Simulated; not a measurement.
Lr3+, 100 electrons, occupied as [Hg] 5f14 6p4 7p2 (not the ground configuration). Calculated with a radial shooting solver on a logarithmic mesh with Libxc functionals: Dirac Kohn-Sham, LDA (Slater exchange, Perdew-Zunger correlation), spin-unpolarised, spherical densities, point nucleus; open shells are shared between the two j in proportion to 2j + 1.

Radial electron density D(r) = 4 pi r^2 rho(r):

| r (bohr) | D(r) (e/bohr) |
|---|---|
| 0.001075 | 48.68 |
| 0.001262 | 57.81 |
| 0.001481 | 68.19 |
| 0.001738 | 79.80 |
| 0.002023 | 91.86 |
| 0.002374 | 105.4 |
| 0.002786 | 119.5 |
| 0.003269 | 133.5 |
| 0.003836 | 146.7 |
| 0.004502 | 158.1 |
| 0.005241 | 166.4 |
| 0.006151 | 171.6 |
| 0.007218 | 172.6 |
| 0.00847 | 169.4 |
| 0.00994 | 162.9 |
| 0.01166 | 155.2 |
| 0.01358 | 149.4 |
| 0.01594 | 148.0 |
| 0.0187 | 153.7 |
| 0.02195 | 166.7 |
| 0.02575 | 183.8 |
| 0.02998 | 198.3 |
| 0.03518 | 204.9 |
| 0.04129 | 199.0 |
| 0.04845 | 184.0 |
| 0.05686 | 170.2 |
| 0.06672 | 169.2 |
| 0.07768 | 182.4 |
| 0.09115 | 200.0 |
| 0.107 | 202.6 |
| 0.1255 | 181.5 |
| 0.1473 | 150.9 |
| 0.1729 | 135.5 |
| 0.2013 | 142.8 |
| 0.2362 | 154.5 |
| 0.2771 | 144.5 |
| 0.3252 | 110.7 |
| 0.3817 | 75.79 |
| 0.4443 | 59.31 |
| 0.5214 | 57.05 |
| 0.6119 | 56.10 |
| 0.7181 | 48.85 |
| 0.8427 | 37.86 |
| 0.9889 | 27.53 |
| 1.151 | 19.57 |
| 1.351 | 12.75 |
| 1.585 | 7.365 |
| 1.86 | 3.722 |
| 2.183 | 1.837 |
| 2.562 | 1.174 |
| 2.983 | 0.9940 |
| 3.5 | 0.7983 |
| 4.107 | 0.4995 |
| 4.82 | 0.2250 |
| 5.656 | 0.06978 |
| 6.638 | 0.01425 |
| 7.728 | 0.002045 |
| 9.068 | 0.0001589 |

D(r) has 5 maxima, at r = 0.00693, 0.0355, 0.100, 0.242, 0.551 bohr, and minima at 0.0153, 0.0621, 0.176, 0.501 bohr, inside which lie 2.15, 10.69, 30.36, 64.08 electrons.

Timing: the run behind this needed 0.25 s of wall time on one thread (processor not recorded).
